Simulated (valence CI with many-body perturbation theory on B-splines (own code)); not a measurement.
# Sensitivity of CI+MBPT for Mt⁶⁸⁺

Computed by configuration interaction combined with many-body perturbation theory (CI+MBPT): five valence electrons over a frozen Dirac-Fock core [Kr], a basis of 6 s, 6 p, 5 d, 5 f, 1 g functions for each j, with the one-electron correlation potential Σ1, the two-electron term Σ2, the three-electron term Σ3, Breit, model QED; selected CI, second order for the rest, scaled by the run's own slope (own B-spline code, finite nucleus).

The last digits are not significant, and no measured levels were compared; by estimate large intervals hold to a few tenths of a per cent, small ones and those within an open d or f shell to about a per cent. The list stops below the first excitations out of the core. Only levels of the ground parity were solved; by the run's estimate the other parity begins above the list, which can be wrong where configurations are misplaced.

The reference run has the lowest level (4d3/2^4 4d5/2) J=5/2 and an ionisation energy of 4925.62 eV. Its largest variational space holds 9999 state functions.

Levels are named by their leading jj configuration (3d3/2^4 stands for four electrons in 3d with j = 3/2), which in mixed levels can hold well under half, so a name can repeat and another be missing. Letters in brackets count levels of one name in rising energy.

Changed runs:
A. correlating orbitals by l 3 3 3 3 1 → 3 3 5 4 0
B. size limit of the variational space 10000 → 6000
C. correlating orbitals by l 3 3 3 3 1 → 5 5 3 4 1; core polarisation of operators on → off
D. factor on the speed of light 1 → 1.1 (bad on purpose)

Excitation energies of the reference run in cm⁻¹, and shifts in cm⁻¹:

| Level | Reference | A | B | C | D |
| --- | --- | --- | --- | --- | --- |
| (4d3/2^3 4d5/2^2) J=5/2 [a] | 1029220 | -376 | -7.8 | -0.5 | -200679 |
| (4d3/2^3 4d5/2^2) J=7/2 [a] | 1088990 | +275 | -10 | -0.1 | -199926 |
| (4d3/2^3 4d5/2^2) J=3/2 [a] | 1100010 | +220 | +4.0 | +1.7 | -200610 |
| (4d3/2^3 4d5/2^2) J=11/2 | 1100300 | +161 | +6.1 | -4.5 | -199036 |
| (4d3/2^3 4d5/2^2) J=9/2 | 1129780 | +683 | -8.5 | +0.9 | -200124 |
| (4d3/2^3 4d5/2^2) J=5/2 [b] | 1152250 | +1056 | -16 | +2.2 | -200836 |
| (4d3/2^3 4d5/2^2) J=7/2 [b] | 1172650 | +1061 | -12 | +2.8 | -200607 |
| (4d3/2^3 4d5/2^2) J=1/2 | 1181240 | +1294 | +19 | +7.4 | -202830 |
| (4d3/2^3 4d5/2^2) J=3/2 [b] | 1279520 | +1623 | +2.9 | +6.1 | -202854 |
| Ionisation energy (eV) | 4925.62 | -0.13 | +0.0027 | -0.0018 | +3.61 |

Cost: 5 timed runs behind this took 42 to 48 s of wall time each (median 43 s), on one thread of Intel Xeon Platinum 8488C (Sapphire Rapids). The hosts were shared with other jobs, which can slow a run.
